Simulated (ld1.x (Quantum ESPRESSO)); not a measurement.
# PBEsol ultrasoft dataset for Tb, fully relativistic all-electron reference.

ld1.x (Quantum ESPRESSO) 7.5 input, shortened:

```
&input
   title='Tb', zed=65., rel=2, dft='PBESOL', iswitch=3,
   config='[Xe] 4f9 5d0 6s1.75 6p0.25', rel_dist='average'
 /
 &inputp
   pseudotype=3, tm=.true., lloc=-1, rcloc=1.95,
   nlcc=.true.
 /
8
6S  1  0   1.75   0.00  2.80  3.45  0.0
6S  1  0   0.00   0.75  2.80  3.45  0.0
6P  2  1   0.25   0.00  3.50  3.85  0.0
6P  2  1   0.00   0.60  3.50  3.85  0.0
5D  3  2   0.00   0.00  2.90  3.80  0.0
5D  3  2   0.00   0.25  2.90  3.80  0.0
4F  4  3   9.00   0.00  1.05  1.25  0.0
4F  4  3   0.00   1.00  1.05  1.25  0.0
 &test
   configts(1)='4f9 5d0 6s1.75 6p0.25'
 /
```

Open shells are filled in proportion to 2j + 1 (rel_dist='average').

All-electron outer shells of the reference configuration (PBEsol, scalar-relativistic, ld1.x):

```json
{"shell": "5s", "level (eV)": "-47.90", "outermost node (bohr)": "0.64", "outermost maximum (bohr)": "1.18"}
{"shell": "5p", "level (eV)": "-25.23", "outermost node (bohr)": "0.69", "outermost maximum (bohr)": "1.35"}
{"shell": "6s", "level (eV)": "-3.93", "outermost node (bohr)": "1.60", "outermost maximum (bohr)": "3.49"}
{"shell": "4f", "level (eV)": "-3.43", "outermost node (bohr)": "–", "outermost maximum (bohr)": "0.56"}
{"shell": "5d", "level (eV)": "-1.59", "outermost node (bohr)": "0.78", "outermost maximum (bohr)": "2.12"}
{"shell": "6p", "level (eV)": "-1.33", "outermost node (bohr)": "1.95", "outermost maximum (bohr)": "4.77"}
```

(1) Does the generator finish with these settings?

Results:

(1) No. ld1.x (Quantum ESPRESSO) 7.5 stopped with "run_pseudo: Errors in PS-KS equation": the pseudo-atom solver did not find the valence states with the expected number of nodes, which is the usual sign of a ghost state. Before that it printed "Warning: n=1, l=0 expected 0 nodes, found 1".

The calculation behind this lasted 1.3 s of wall time on one thread (processor not recorded).
